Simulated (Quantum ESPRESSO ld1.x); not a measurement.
Values are calculated unless marked as measured or tabulated.
Input file for ld1.x (Quantum ESPRESSO 7.5):

```
 &input
    zed=87.0,
    iswitch=1,
    rel=0,
    dft='SLA-VWN',
    config='[Kr] 4d10 4f1',
    prefix='ld1',
    max_out_wfc=37,
    file_charge='ld1.rho',
 /
```

Command: `OMP_NUM_THREADS=1 ld1.x < ld1.in > ld1.out`

It prints (banner and zero overlaps left out):

```
     Program LD1 v.7.5 starts

     --------------------------- All-electron run ----------------------------

     atomic number is 87.00
     dft =SLA-VWN   lsd =0 sic =0 latt =0  beta=0.20 tr2=1.0E-14
     Exchange-correlation= SLA-VWN
                           (   1   2   0   0   0   0   0)
     mesh =2009 r(mesh) =  99.29467 a.u. xmin = -7.00 dx = 0.00800
     1 Ry =  13.60569312 eV

     n l     nl                  e(Ry)          e(Ha)          e(eV)
     1 0     1S 1( 2.00)     -6689.2103     -3344.6051    -91011.3425
     2 0     2S 1( 2.00)     -1246.6399      -623.3200    -16961.4003
     2 1     2P 1( 6.00)     -1207.8888      -603.9444    -16434.1638
     3 0     3S 1( 2.00)      -397.1592      -198.5796     -5403.6264
     3 1     3P 1( 6.00)      -378.7763      -189.3881     -5153.5137
     4 0     4S 1( 2.00)      -172.9064       -86.4532     -2352.5120
     4 1     4P 1( 6.00)      -164.5658       -82.2829     -2239.0314
     3 2     3D 1(10.00)      -344.5046      -172.2523     -4687.2238
     4 2     4D 1(10.00)      -149.4086       -74.7043     -2032.8076
     4 3     4F 1( 1.00)      -130.0627       -65.0313     -1769.5926

     final scf error:  2.7E-15 reached in  18 iterations

     Etot =  -43040.105906 Ry,  -21520.052953 Ha, -585590.472933 eV

     Ekin =   43031.189787 Ry,   21515.594894 Ha,  585469.162959 eV
     Encl =  -96094.558553 Ry,  -48047.279276 Ha,-1307433.074458 eV
     Eh   =   10661.452577 Ry,    5330.726289 Ha,  145056.452010 eV
     Exc  =    -638.189717 Ry,    -319.094859 Ha,   -8683.013444 eV
```

Run on one thread of a shared host, so times are rough (Intel(R) Xeon(R) Processor @ 2.60GHz): 0.5 s of CPU time, 1.1 s wall, 18 iterations on 2009 mesh points.
